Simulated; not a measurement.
`C=CBCl` + `[CH3][SnH3]` → `ClB[CH2][SnH3]` + `C=C`  (formal exchange of groups at a B–C bond)

Gas-phase electronic energies from the program, PBE0-D4/def2-TZVP geometries. CCSD(T)/CBS adds triple-zeta CCSD(T) − MP2 to the extrapolated MP2 energy (def2 sets, frozen cores). This one scheme is used for every species. Functionals use def2-TZVPP. B3LYP here is the variant with VWN-RPA as its local correlation; programs differ in this. def2 core potentials past Kr. For Sn outer-core shells are correlated without core-valence functions, which leaves a few kJ/mol of doubt a bond. Each species was taken in one conformer, which may not be the lowest.

**Question.** Is it downhill or uphill in electronic energy at CCSD(T)/CBS, and by how much? (Best estimate.)

**Answer.** The calculation gave: Downhill: ΔE = -0.07 eV.

**Question.** What do these levels give: PBE0-D4, ωB97M-V, PBE, r2SCAN, PBE0, B3LYP, CCSD/def2-TZVPP, CCSD(T)/def2-TZVPP, HF/def2-QZVPP, HF/CBS(def2), MP2/CBS(def2), CCSD/CBS(def2)? (An estimate is asked.)

**Answer.** The calculation gave: PBE0-D4 -0.04, ωB97M-V -0.05, PBE -0.01, r2SCAN -0.03, PBE0 -0.01, B3LYP 0.02, CCSD/def2-TZVPP -0.04, CCSD(T)/def2-TZVPP -0.05, HF/def2-QZVPP 0.05, HF/CBS(def2) 0.05, MP2/CBS(def2) -0.09, CCSD/CBS(def2) -0.07 eV.

Largest T1 diagnostic among the species: 0.012.

In def2-TZVPP, CCSD(T) changes the Hartree–Fock value by −0.10 eV (the triples alone add −0.01 eV) and MP2 changes it by −0.11 eV. The D4 term adds −0.05 eV with B3LYP and −0.03 eV with PBE0; it sums over pairs of atoms, weighted by their polarisabilities, and B3LYP, whose exchange is more repulsive, gets the larger term.

Wall-clock times of runs on species here (6 to 10 atoms): PBE0-D4/def2-TZVPP single point (4 runs), 0.5 to 2.9 s each on 2 to 4 threads; wB97M-V/def2-TZVPP single point (4 runs), 2 to 12 s each on 2 to 4 threads; MP2/def2-QZVPP single point (3 runs), 4.7 to 18 s each on 2 to 4 threads; PBE0-D4/def2-TZVP vibrational analysis (3 runs), 12 to 76 s each on 2 threads. They ran on AMD EPYC 7R13 or Arm Neoverse V1 (where recorded). Some hosts were shared, and the program was a development build.
